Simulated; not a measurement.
All-electron atom: Bk+ in [Hg] 5f10 6p5 7s1 (not the ground configuration). Method: Dirac Kohn-Sham, B86b exchange with PBE correlation, spin-unpolarised, spherical densities, finite nucleus; open shells fill j = l - 1/2 first; Fermi nuclear charge, rms radius 5.82 fm (estimated from 0.836 A^(1/3) + 0.57 fm); computed with a radial shooting solver on a logarithmic mesh with Libxc functionals.

X-ray form factor f0, the Fourier transform of the density (f0(0) = 96):

| sin(theta)/lambda (1/angstrom) | f0 (electrons) |
|---|---|
| 0.05 | 94.749 |
| 0.1 | 91.500 |
| 0.15 | 87.191 |
| 0.2 | 82.486 |
| 0.25 | 77.751 |
| 0.3 | 73.204 |
| 0.4 | 65.105 |
| 0.5 | 58.431 |
| 0.6 | 52.923 |
| 0.8 | 44.328 |
| 1 | 37.892 |
| 1.25 | 31.672 |
| 1.5 | 26.649 |
| 2 | 19.326 |

Time and hardware: the calculation behind this took 0.27 s (wall time) on one thread (processor not recorded).
